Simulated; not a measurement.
The curium ion Cm5+, configuration [Rn] 5f(5/2: 5, 7/2: 0). Calculated with a radial shooting solver on a logarithmic mesh with Libxc functionals: Dirac Kohn-Sham, PBE, spin-unpolarised, spherical densities, finite nucleus; Fermi nuclear charge, rms radius 5.8153 fm.

Unscreened Slater integrals over Kohn-Sham orbitals (cm^-1). Large and small components are both included. Empty in this configuration: 5f7/2.

integral          value
F0(5f5/2,5f5/2)  180870
F2(5f5/2,5f5/2)   91387
F4(5f5/2,5f5/2)   60140
F0(5f5/2,6p3/2)  139540
F2(5f5/2,6p3/2)   60633
G2(5f5/2,6p3/2)   35629
G4(5f5/2,6p3/2)   27298
F0(5f5/2,6p1/2)  152780
G2(5f5/2,6p1/2)   49969
F0(5f5/2,6s1/2)  161730
G3(5f5/2,6s1/2)   49452
F0(5f5/2,5f7/2)  179080
F2(5f5/2,5f7/2)   90458
F4(5f5/2,5f7/2)   59506
G2(5f5/2,5f7/2)   90333
G4(5f5/2,5f7/2)   59438
G6(5f5/2,5f7/2)   43792
F0(6p3/2,6p3/2)  122200
F2(6p3/2,6p3/2)   67475
F0(6p3/2,6p1/2)  129230
G2(6p3/2,6p1/2)   66585
F0(6p3/2,6s1/2)  133480
G1(6p3/2,6s1/2)   79513
F0(6p3/2,5f7/2)  138840
F2(6p3/2,5f7/2)   61172
G2(6p3/2,5f7/2)   37020
G4(6p3/2,5f7/2)   28192
F0(6p1/2,6p1/2)  138420
F0(6p1/2,6s1/2)  144110
G1(6p1/2,6s1/2)   99823
F0(6p1/2,5f7/2)  151850
G4(6p1/2,5f7/2)   37816
F0(6s1/2,6s1/2)  150850
F0(6s1/2,5f7/2)  160600
G3(6s1/2,5f7/2)   50372
F0(5f7/2,5f7/2)  177360
F2(5f7/2,5f7/2)   89608
F4(5f7/2,5f7/2)   58940
F6(5f7/2,5f7/2)   43418

The run behind this took 0.18 s of wall time on one thread (processor not recorded).
